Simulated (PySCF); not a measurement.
## ThO2(CO)4 at several levels of theory

Computed with PySCF 2.14.0 (density fitting, no spin-orbit coupling) at the geometry relaxed with PBE0:

```xyz
11
ThO2(CO)4 (singlet)
Th    0.1254   -0.0998    0.0000
O    -0.5439    0.5648    1.6797
O    -0.5439    0.5648   -1.6797
C     3.0975    0.3795    0.0000
O     4.1842    0.6687    0.0000
C     0.6362    2.6979    0.0000
O     0.4113    3.8015    0.0000
C    -2.6696   -0.6315    0.0000
O    -3.7767   -0.4242    0.0000
C    -0.3819   -3.0620    0.0000
O    -0.7049   -4.1390    0.0000
```

```tsv
level	basis	state	HOMO (eV)	gap (eV)	charge on Th1 (e)	population of f-type functions on Th1 (core shells left out)	dipole about the centre of mass (D)	largest force component (eV/Å)
PBE0	Th Stuttgart RSC 1997 with ECP60, O def2-SVP, C def2-SVP	singlet	-6.04	3.46	0.63	1.11	6.71	0.02
HF	the same	singlet	-9.36	9.66	1.29	0.88	8.52	3.88
BLYP	the same	singlet	-4.78	1.47	0.29	1.23	5.82	2.01
TPSS	the same	singlet	-4.89	1.58	0.56	1.16	5.98	1.72
```

Charges are Mulliken's, which hang on the basis. The relaxation used the grid (50, 194), these runs (75, 302) or, all-electron (x2c bases, spin-free X2C Hamiltonian), (99, 590).

**Question.** What does revPBE with Th Stuttgart RSC 1997 with ECP60, O def2-SVP, C def2-SVP give here?

**Answer.** state singlet, HOMO (eV) -4.80, gap (eV) 1.49, charge on Th1 (e) 0.47, population of f-type functions on Th1 (core shells left out) 1.20, dipole about the centre of mass (D) 5.77, largest force component (eV/Å) 2.23. Time: 36 s on 4 threads of Arm Neoverse N1, with other jobs on the host, from an already converged density.

In the first row's basis the gap widens with exact exchange: 1.5 to 1.6 eV for BLYP, revPBE, TPSS (none); 3.5 eV for PBE0 (a fixed share); 9.7 eV for Hartree–Fock (rising or full at long range).

No frequency check is given that shows the relaxed geometry to be a minimum, and it was reached by following one of several unstable modes of a saddle point.
